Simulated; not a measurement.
Nudged elastic band run: ClH₅OSn

Input:

```yaml
crystal:
  periodic: [false, false, false]
  atoms:
    - { symbol: Sn, position_ang: [0.000295, -0.328008, -0.017113] }
    - { symbol: H, position_ang: [0.116088, -0.75752, 1.647774] }
    - { symbol: H, position_ang: [1.467877, -0.121929, -0.886229] }
    - { symbol: Cl, position_ang: [-1.287406, 1.716539, -0.18682] }
    - { symbol: H, position_ang: [-1.051297, -1.44401, -0.834229] }
    - { symbol: O, position_ang: [1.45776, 1.917382, 1.293635] }
    - { symbol: H, position_ang: [1.156769, 1.893972, 2.222239] }
    - { symbol: H, position_ang: [0.731912, 2.416473, 0.858846] }
basis:
  gaussian: { orbitals: def2-SVP }
hamiltonian:
  xc: revpbe
  dispersion: d4
neb:
  order_check: false
  images: 5
  f_tol: 0.05
  max_iterations: 60
  final_atoms:
    - { symbol: Sn, position_ang: [0.2885115, 0.23148977, -0.83491204] }
    - { symbol: H, position_ang: [-0.08173701, 0.94878411, 3.88176743] }
    - { symbol: H, position_ang: [1.40782149, 0.39703197, -2.14273806] }
    - { symbol: Cl, position_ang: [-1.45638414, 1.80077718, -1.25221572] }
    - { symbol: H, position_ang: [-0.39447904, -1.31535711, -0.52930869] }
    - { symbol: O, position_ang: [1.15550769, 0.72838958, 0.91370177] }
    - { symbol: H, position_ang: [1.47484914, 1.65238281, 0.88881661] }
    - { symbol: H, position_ang: [0.19790836, 0.84940068, 3.17299171] }
  initial_path:
    images:
      - { positions_ang: [[0.000295, -0.328008, -0.017113], [0.116088, -0.75752, 1.647774], [1.467877, -0.121929, -0.886229], [-1.287406, 1.716539, -0.18682], [-1.051297, -1.44401, -0.834229], [1.45776, 1.917382, 1.293635], [1.156769, 1.893972, 2.222239], [0.731912, 2.416473, 0.858846]] }
      - { positions_ang: [[-0.00211378, -0.20465165, -0.02677284], [0.12123359, -0.56274908, 1.77457464], [1.50878682, -0.02217616, -0.83164707], [-1.2813459, 1.81984792, -0.31270642], [-0.96969606, -1.41158943, -0.79636852], [1.2409751, 1.93339184, 1.13481049], [1.31882343, 1.85226244, 1.93134983], [0.65533479, 1.88856312, 1.22486289]] }
      - { positions_ang: [[-0.00452256, -0.0812953, -0.03643267], [0.12637918, -0.36797816, 1.90137527], [1.54969665, 0.07757668, -0.77706514], [-1.27528579, 1.92315683, -0.43859283], [-0.88809513, -1.37916886, -0.75850804], [1.02419021, 1.94940169, 0.97598598], [1.48087786, 1.81055288, 1.64046066], [0.57875758, 1.36065323, 1.59087978]] }
      - { positions_ang: [[-0.00693134, 0.04206105, -0.04609251], [0.13152477, -0.17320723, 2.02817591], [1.59060647, 0.17732952, -0.72248321], [-1.26922569, 2.02646575, -0.56447925], [-0.80649419, -1.34674829, -0.72064756], [0.80740531, 1.96541153, 0.81716147], [1.64293229, 1.76884332, 1.34957149], [0.50218038, 0.83274335, 1.95689667]] }
      - { positions_ang: [[0.0915496, 0.10520396, -0.30903236], [0.06043751, 0.20078988, 2.64603975], [1.52967814, 0.25056367, -1.19590149], [-1.33161184, 1.95123622, -0.79372474], [-0.66915581, -1.33628456, -0.65686794], [0.92343944, 1.55307088, 0.84934157], [1.58690458, 1.73002315, 1.19598653], [0.40075637, 0.83829579, 2.36226168]] }
      - { positions_ang: [[0.19003055, 0.16834687, -0.5719722], [-0.01064975, 0.574787, 3.26390359], [1.46874982, 0.32379782, -1.66931978], [-1.39399799, 1.8760067, -1.02297023], [-0.53181743, -1.32582083, -0.59308831], [1.03947357, 1.14073023, 0.88152167], [1.53087686, 1.69120298, 1.04240157], [0.29933236, 0.84384824, 2.76762669]] }
      - { positions_ang: [[0.2885115, 0.23148977, -0.83491204], [-0.08173701, 0.94878411, 3.88176743], [1.40782149, 0.39703197, -2.14273806], [-1.45638414, 1.80077718, -1.25221572], [-0.39447904, -1.31535711, -0.52930869], [1.15550769, 0.72838958, 0.91370177], [1.47484914, 1.65238281, 0.88881661], [0.19790836, 0.84940068, 3.17299171]] }
```

Run as:

```bash
$ dft run input.yaml --threads 1 --pin off --max-ram 2048MiB --backend cpu --events-out ev --progress --plain --runs-dir out
```

Output, in part (warnings, iteration lines, the closing report on the highest movable image, with atoms numbered from 0):

```
NEB end point (image 0): max|allowed force component| = 7.251e-3 eV/Å (the criterion of neb.relax_end_points is 1.000e-2)
NEB end point (image 6): max|allowed force component| = 1.290e-2 eV/Å (the criterion of neb.relax_end_points is 1.000e-2)
NEB iter   1: max|band force component| = 8.728e1 eV/Å  barrier→ = 12.1505 eV  barrier← = 11.9210 eV  Δτ_max = 0.2000 Å  (178 SCF iters)
NEB iter   2: max|band force component| = 1.325e1 eV/Å  barrier→ = 2.3290 eV  barrier← = 2.0995 eV  Δτ_max = 0.2000 Å  (157 SCF iters)
NEB iter   3: max|band force component| = 8.389e0 eV/Å  barrier→ = 1.7165 eV  barrier← = 1.4870 eV  Δτ_max = 0.2000 Å  (155 SCF iters)
NEB iter   4: max|band force component| = 2.477e0 eV/Å  barrier→ = 1.4608 eV  barrier← = 1.2314 eV  Δτ_max = 0.2000 Å  (143 SCF iters)
NEB iter   5: max|band force component| = 1.226e0 eV/Å  barrier→ = 1.4080 eV  barrier← = 1.1785 eV  Δτ_max = 0.1949 Å  (144 SCF iters)
NEB iter   6: max|band force component| = 1.544e0 eV/Å  barrier→ = 1.3446 eV  barrier← = 1.1152 eV  Δτ_max = 0.1006 Å  (133 SCF iters)
NEB iter   7: max|band force component| = 2.793e0 eV/Å  barrier→ = 1.2986 eV  barrier← = 1.0692 eV  Δτ_max = 0.0501 Å  (131 SCF iters)
NEB iter   8: max|band force component| = 8.407e-1 eV/Å  barrier→ = 1.2831 eV  barrier← = 1.0537 eV  Δτ_max = 0.1003 Å  (130 SCF iters)
NEB iter   9: max|band force component| = 5.052e-1 eV/Å  barrier→ = 1.2607 eV  barrier← = 1.0312 eV  Δτ_max = 0.0999 Å  (131 SCF iters)
NEB iter  10: max|band force component| = 6.338e-1 eV/Å  barrier→ = 1.2467 eV  barrier← = 1.0172 eV  CI = image 3  Δτ_max = 0.0999 Å  (129 SCF iters)
NEB iter  11: max|band force component| = 6.021e-1 eV/Å  barrier→ = 1.2622 eV  barrier← = 1.0327 eV  CI = image 3  Δτ_max = 0.1995 Å  (131 SCF iters)
NEB iter  12: max|band force component| = 1.889e0 eV/Å  barrier→ = 1.2887 eV  barrier← = 1.0592 eV  CI = image 3  Δτ_max = 0.1004 Å  (134 SCF iters)
NEB iter  13: max|band force component| = 1.202e0 eV/Å  barrier→ = 1.4121 eV  barrier← = 1.1826 eV  CI = image 3  Δτ_max = 0.2000 Å  (132 SCF iters)
NEB iter  14: max|band force component| = 3.815e-1 eV/Å  barrier→ = 1.6027 eV  barrier← = 1.3732 eV  CI = image 3  Δτ_max = 0.1390 Å  (140 SCF iters)
NEB iter  15: max|band force component| = 4.547e-1 eV/Å  barrier→ = 1.6060 eV  barrier← = 1.3765 eV  CI = image 3  Δτ_max = 0.0699 Å  (133 SCF iters)
NEB iter  16: max|band force component| = 2.100e-1 eV/Å  barrier→ = 1.5857 eV  barrier← = 1.3563 eV  CI = image 3  Δτ_max = 0.0357 Å  (128 SCF iters)
NEB iter  17: max|band force component| = 1.721e-1 eV/Å  barrier→ = 1.5796 eV  barrier← = 1.3501 eV  CI = image 3  Δτ_max = 0.0367 Å  (124 SCF iters)
NEB iter  18: max|band force component| = 1.016e-1 eV/Å  barrier→ = 1.5774 eV  barrier← = 1.3479 eV  CI = image 3  Δτ_max = 0.0352 Å  (127 SCF iters)
NEB iter  19: max|band force component| = 5.465e-2 eV/Å  barrier→ = 1.5748 eV  barrier← = 1.3454 eV  CI = image 3  Δτ_max = 0.0729 Å  (125 SCF iters)
NEB iter  20: max|band force component| = 8.739e-2 eV/Å  barrier→ = 1.5689 eV  barrier← = 1.3394 eV  CI = image 3  Δτ_max = 0.0366 Å  (128 SCF iters)
NEB iter  21: max|band force component| = 8.820e-2 eV/Å  barrier→ = 1.5647 eV  barrier← = 1.3353 eV  CI = image 3  Δτ_max = 0.0365 Å  (127 SCF iters)
NEB iter  22: max|band force component| = 8.883e-2 eV/Å  barrier→ = 1.5605 eV  barrier← = 1.3310 eV  CI = image 3  Δτ_max = 0.0730 Å  (127 SCF iters)
NEB iter  23: max|band force component| = 8.005e-2 eV/Å  barrier→ = 1.5492 eV  barrier← = 1.3198 eV  CI = image 3  Δτ_max = 0.1453 Å  (128 SCF iters)
NEB iter  24: max|band force component| = 1.030e-1 eV/Å  barrier→ = 1.5226 eV  barrier← = 1.2931 eV  CI = image 3  Δτ_max = 0.1452 Å  (132 SCF iters)
NEB iter  25: max|band force component| = 1.525e-1 eV/Å  barrier→ = 1.4873 eV  barrier← = 1.2578 eV  CI = image 3  Δτ_max = 0.0729 Å  (129 SCF iters)
NEB iter  26: max|band force component| = 1.829e-1 eV/Å  barrier→ = 1.4684 eV  barrier← = 1.2390 eV  CI = image 3  Δτ_max = 0.0368 Å  (129 SCF iters)
NEB iter  27: max|band force component| = 1.734e-1 eV/Å  barrier→ = 1.4570 eV  barrier← = 1.2276 eV  CI = image 3  Δτ_max = 0.0366 Å  (131 SCF iters)
NEB iter  28: max|band force component| = 1.795e-1 eV/Å  barrier→ = 1.4469 eV  barrier← = 1.2175 eV  CI = image 3  Δτ_max = 0.0367 Å  (132 SCF iters)
NEB iter  29: max|band force component| = 1.638e-1 eV/Å  barrier→ = 1.4353 eV  barrier← = 1.2059 eV  CI = image 3  Δτ_max = 0.0732 Å  (132 SCF iters)
NEB iter  30: max|band force component| = 1.609e-1 eV/Å  barrier→ = 1.4151 eV  barrier← = 1.1856 eV  CI = image 3  Δτ_max = 0.1470 Å  (130 SCF iters)
NEB iter  31: max|band force component| = 1.046e-1 eV/Å  barrier→ = 1.3776 eV  barrier← = 1.1481 eV  CI = image 3  Δτ_max = 0.2000 Å  (128 SCF iters)
NEB iter  32: max|band force component| = 1.141e-1 eV/Å  barrier→ = 1.3465 eV  barrier← = 1.1170 eV  CI = image 3  Δτ_max = 0.1005 Å  (131 SCF iters)
NEB iter  33: max|band force component| = 1.644e-1 eV/Å  barrier→ = 1.3362 eV  barrier← = 1.1068 eV  CI = image 3  Δτ_max = 0.0503 Å  (130 SCF iters)
NEB iter  34: max|band force component| = 1.307e-1 eV/Å  barrier→ = 1.3331 eV  barrier← = 1.1036 eV  CI = image 3  Δτ_max = 0.0499 Å  (130 SCF iters)
NEB iter  35: max|band force component| = 9.095e-2 eV/Å  barrier→ = 1.3308 eV  barrier← = 1.1013 eV  CI = image 3  Δτ_max = 0.0500 Å  (131 SCF iters)
NEB iter  36: max|band force component| = 1.024e-1 eV/Å  barrier→ = 1.3299 eV  barrier← = 1.1005 eV  CI = image 3  Δτ_max = 0.0250 Å  (132 SCF iters)
NEB iter  37: max|band force component| = 1.106e-1 eV/Å  barrier→ = 1.3298 eV  barrier← = 1.1003 eV  CI = image 3  Δτ_max = 0.0125 Å  (133 SCF iters)
NEB iter  38: max|band force component| = 9.279e-2 eV/Å  barrier→ = 1.3297 eV  barrier← = 1.1003 eV  CI = image 3  Δτ_max = 0.0125 Å  (127 SCF iters)
NEB iter  39: max|band force component| = 3.564e-2 eV/Å  barrier→ = 1.3297 eV  barrier← = 1.1002 eV  CI = image 3  Δτ_max = 0.0000 Å  (252 SCF iters)
Total energy: -20474.74480794 eV, -752.4329934112 hartree
Atom 0 at     0.049187     0.219823    -0.116467 Å, force    -0.001566    -0.001974    -0.001153 eV/Å
Atom 1 at     1.082693    -0.500133     1.621932 Å, force     0.001302     0.000852     0.000593 eV/Å
Atom 2 at     1.394143    -0.297900    -1.060116 Å, force    -0.000799     0.001911     0.000842 eV/Å
Atom 3 at    -0.690417     2.108741    -1.427654 Å, force     0.000745     0.000006     0.000112 eV/Å
Atom 4 at    -1.372226    -0.703595     0.156375 Å, force     0.000799    -0.000196    -0.000076 eV/Å
Atom 5 at     0.336211     1.560397     1.608927 Å, force    -0.006904    -0.001661     0.001826 eV/Å
Atom 6 at     0.869458     2.367844     1.444590 Å, force     0.006295    -0.005081    -0.000087 eV/Å
Atom 7 at     0.922949     0.537721     1.870517 Å, force     0.000128     0.006143    -0.002057 eV/Å
Dipole moment:     0.288277    -0.152056     0.135138 e Å
```

It converged. A vibrational analysis at the climbing image gives one clearly imaginary mode, 1152i cm⁻¹: a first-order saddle point. The orbitals stay closed-shell, which can raise the energy where a bond breaks towards radicals; this wasn't checked here.

Final band (atoms are numbered from 1 in the order of the input):

```csv
image,path coordinate (Å),energy (kcal/mol),Sn1–H2 (Å),O6–H8 (Å),Sn1–O6 (Å)
0,0.00,0.0,1.72,0.98,2.98
1,1.96,4.3,1.73,0.98,2.96
2,3.92,7.1,1.73,0.97,2.77
3,5.88,30.7,2.15,1.21,2.20
4,7.86,5.5,3.83,2.49,2.01
5,9.84,5.6,4.39,2.45,2.01
6,11.83,5.3,4.79,2.46,2.01
```

The run took 6.8 min on 1 thread of Arm Neoverse V2 (shared host), peak memory 0.13 GiB.
